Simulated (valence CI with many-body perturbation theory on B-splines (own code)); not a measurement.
**Ladder of approximations for Bh IV**

Computed by configuration interaction combined with many-body perturbation theory (CI+MBPT): four valence electrons over a frozen Dirac-Fock core [Rn] 5f14, radial functions for each j: 9 s, 9 p, 10 d, 8 f, 5 g, 3 h, 1 i, with the one-electron correlation potential Σ1, the two-electron term Σ2, the three-electron term Σ3, Breit, model QED; selected CI, second order for the rest, scaled by the run's own slope (own B-spline code, finite nucleus).

No measured levels were compared; by estimate terms of the open shell hold to 2 to 4 % of their energy, and close levels can change places; different configurations can be misplaced against each other by 1,000 to 8,000 cm⁻¹. Core correlation moves these levels by up to 16000 cm⁻¹, and in measured spectra 5 to 20 % of such shifts remained as error; rates that hang on mixing are uncertain with them. Among the levels kept, up to 290 cm⁻¹ of a level comes from second order outside the variational space, and about a tenth of that is noise between levels of different J, which matters for small intervals.

Each rung adds one term. CI alone is the Dirac-Coulomb CI over the frozen core; QED comes last and gives the full result, which names the levels. Energies are above (6d3/2^4) J=0 on the same rung, in cm⁻¹. A blank means that the level has no clear partner on that rung.

Levels are named by their leading jj configuration (3d3/2^4 stands for four electrons in 3d with j = 3/2), which in mixed levels can hold well under half, so a name can repeat and another be missing. Letters in brackets count levels of one name in rising energy.

```
                     Level  CI alone   + Σ1   + Σ2   + Σ3  + Breit   Full
          (6d3/2^3 7s) J=1      2609   4552   7873   8027     8129   8466
       (6d3/2^3 6d5/2) J=1            10137  10626  10643    10544  10686
          (6d3/2^3 7s) J=2      5117   7282  11004  11163    11296  11723
       (6d3/2^3 6d5/2) J=2                   16320  16334    16170  16266
       (6d3/2^3 6d5/2) J=4            18751  19333  19249    19059  19084
       (6d3/2^3 6d5/2) J=3                   19111  19156    19012  19137
(6d3/2^2 6d5/2 7s) J=3 [a]                   20288  20337    20266  20673
(6d3/2^2 6d5/2 7s) J=2 [a]                   21633  21775    21749  22155
 (6d3/2^2 6d5/2^2) J=0 [a]     17608  21214  23094  23117    22897  23099
(6d3/2^2 6d5/2 7s) J=1 [a]     17052  20510  23375  23530    23434  23795
 (6d3/2^2 6d5/2^2) J=2 [a]                   24251  24342    24258  24611
(6d3/2^2 6d5/2 7s) J=4 [a]            21171  25154  25274    25218  25702
 (6d3/2^2 6d5/2^2) J=3 [a]     22356  26092  27961  27951    27712  27888
        (6d3/2^2 7s^2) J=2                   27175  27351    27460  28097
    (6d3/2^2 6d5/2 7s) J=5     19331  23631  28108  28203    28142  28624
 (6d3/2^2 6d5/2^2) J=4 [a]                   29144  29045    28737  28797
(6d3/2^2 6d5/2 7s) J=1 [b]     23082  27021  29998  30082    29970  30325
(6d3/2^2 6d5/2 7s) J=4 [b]                   32439  32475    32331  32663
 (6d3/2^2 6d5/2^2) J=2 [b]     27256  31153  33201  33220    33007  33217
```

(1) How does the ionisation energy move along the ladder, and which term matters most?

Answers

(1) CI alone 35.710, + Σ1 37.030, + Σ2 37.588, + Σ3 37.561, + Breit 37.550, + QED 37.555 eV. The largest step is Σ1, 1.320 eV. NIST lists 37.3 ± 0.5 eV (semi-empirical).

Run time: the run behind this took 6.6 min of wall time on one thread of Intel Xeon at 2.3 GHz. The host was shared, so the time is rough.
